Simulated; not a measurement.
Problem. Neutral uranium, 92 electrons, occupied as [Rn] 5f3 6d1 7s2. Calculated with a radial shooting solver on a logarithmic mesh with Libxc functionals: Dirac Kohn-Sham, AM05, spin-unpolarised, spherical densities, finite nucleus; open shells fill j = l - 1/2 first; Fermi nuclear charge, rms radius 5.8571 fm. Some entries of the table are withheld. Estimate them.

| orbital | occ. | eigenvalue (eV) | r(max) (bohr) | <r> (bohr) |
|---|---|---|---|---|
| 1s1/2 | 2 | -115565.3 | 0.008137 | 0.01367 |
| 2s1/2 | 2 | -21586.62 | 0.04860 | 0.05658 |
| 2p1/2 | 2 | -20841.55 | (1) | 0.04578 |
| 2p3/2 | 4 | -17019.38 | (2) | 0.05601 |
| 3s1/2 | 2 | -5448.420 | 0.1372 | 0.1473 |
| 3p1/2 | 2 | -5104.032 | 0.1269 | 0.1383 |
| 3p3/2 | 4 | -4223.561 | 0.1446 | 0.1567 |
| 3d3/2 | 4 | -3668.314 | 0.1112 | 0.1351 |
| 3d5/2 | 6 | -3489.453 | 0.1159 | 0.1405 |
| 4s1/2 | 2 | -1386.708 | 0.3053 | 0.3203 |
| 4p1/2 | 2 | -1230.626 | 0.3010 | (3) |
| 4p3/2 | 4 | -1000.857 | 0.3356 | (4) |
| 4d3/2 | 4 | -749.5542 | (5) | 0.3518 |
| 4d5/2 | 6 | -707.2605 | (6) | 0.3628 |
| 4f5/2 | 6 | -376.7293 | 0.2832 | 0.3521 |
| 4f7/2 | 8 | -365.7099 | 0.2875 | 0.3575 |
| 5s1/2 | 2 | -307.7014 | 0.6344 | 0.6680 |
| 5p1/2 | 2 | -246.8683 | 0.6525 | 0.6947 |
| 5p3/2 | 4 | -192.3021 | 0.7248 | 0.7743 |
| 5d3/2 | 4 | -102.7860 | (7) | 0.8685 |
| 5d5/2 | 6 | -94.7010 | (8) | 0.8969 |
| 6s1/2 | 2 | -47.2662 | 1.352 | 1.476 |
| 6p1/2 | 2 | -29.6938 | 1.476 | 1.652 |
| 6p3/2 | 4 | -20.8046 | 1.673 | 1.896 |
| 7s1/2 | 2 | -4.1236 | 3.497 | (9) |
| 5f5/2 | 3 | -3.3987 | 1.055 | 1.487 |
| 5f7/2 | 0 | -2.5755 | 1.077 | 1.546 |
| 6d3/2 | 1 | -2.4910 | 2.351 | 3.181 |
| 6d5/2 | 0 | -2.0046 | 2.485 | 3.415 |

Solution. 
(1) 2p1/2 r(max) (bohr): 0.03465
(2) 2p3/2 r(max) (bohr): 0.04359
(3) 4p1/2 <r> (bohr): 0.3184
(4) 4p3/2 <r> (bohr): 0.3551
(5) 4d3/2 r(max) (bohr): 0.3233
(6) 4d5/2 r(max) (bohr): 0.3332
(7) 5d3/2 r(max) (bohr): 0.7842
(8) 5d5/2 r(max) (bohr): 0.8081
(9) 7s1/2 <r> (bohr): 4.078

The calculation behind this took 0.16 s of wall time on one thread (processor not recorded).
